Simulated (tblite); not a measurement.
Compound: C3H6N2SSi.
InChI=1S/C3H6N2SSi/c1-2-4-5-3(7)6-2/h1,7H3

Calculated harmonic vibrations of the isolated species, GFN2-xTB (tblite), most abundant isotopes, no scaling. Errors from tens to a few hundred cm⁻¹ against measured bands are possible. Modes of hydrogen on silicon can be 10 to 20 % off.

Harmonic wavenumbers (cm⁻¹): 50.6, 86.4, 102.9, 139.5, 272.0, 297.9, 387.7, 484.6, 515.9, 572.7, 584.7, 622.6, 645.3, 749.9, 757.3, 765.7, 785.0, 986.7, 1015.4, 1022.0, 1154.1, 1182.9, 1387.3, 1450.7, 1451.1, 1486.0, 1551.2, 2263.9, 2267.3, 2339.6, 3006.4, 3018.7, 3053.3.

A = 5039, B = 1155, C = 955.8 MHz; mass 130.002 u (most abundant isotopes); point group Cs, symmetry number 1.

**Question.** What is the zero-point energy?

**Answer.** Half the sum of the wavenumbers: 18229 cm⁻¹ = 218.06 kJ/mol.

**Question.** What is S at 350 K and 1 bar for an ideal gas of classical rigid rotors and harmonic oscillators?

**Answer.** Translation 172.89, rotation 121.03, vibration 114.62: S = 408.5 J/(mol K).

**Question.** And Cp and H(350 K) − H(0)?

**Answer.** Cp = 149.41 J/(mol K), of which vibrations give 116.15 (their classical limit is 33 R = 274.4); H(350 K) − H(0) = 32.49 kJ/mol without the zero-point energy, 20.85 from vibrations.

**Question.** How do the functions run with temperature in this model?

**Answer.** 
```csv
T (K),S (J/(mol K)),Cp (J/(mol K)),H − H(0) (kJ/mol),G − H(0) (kJ/mol),ln q(vib)
150,312.5,84.3,8.89,-37.98,2.49
250,363.6,118.7,19.04,-71.85,4.56
298.15,385.8,134.2,25.13,-89.90,5.56
400,429.4,162.6,40.30,-131.45,7.64
600,503.6,203.1,77.16,-224.97,11.59
900,593.6,240.1,144.16,-390.08,17.00
```

q(vib) and H(0) count from the zero-point level.

**Question.** Blend soft modes into free rotors: weight 1/[1 + (100 cm⁻¹/ν̃)⁴] for the oscillator and the rest for a rotor with moment μB/(μ + B), μ = h/(8π²ν), B = 10⁻⁴⁴ kg m². What vibrational entropy results?

**Answer.** 104.88 J/(mol K) in place of 114.62, which changes −T·S at 350 K by +3.41 kJ/mol.

Hindered rotation and anharmonicity are outside this model.
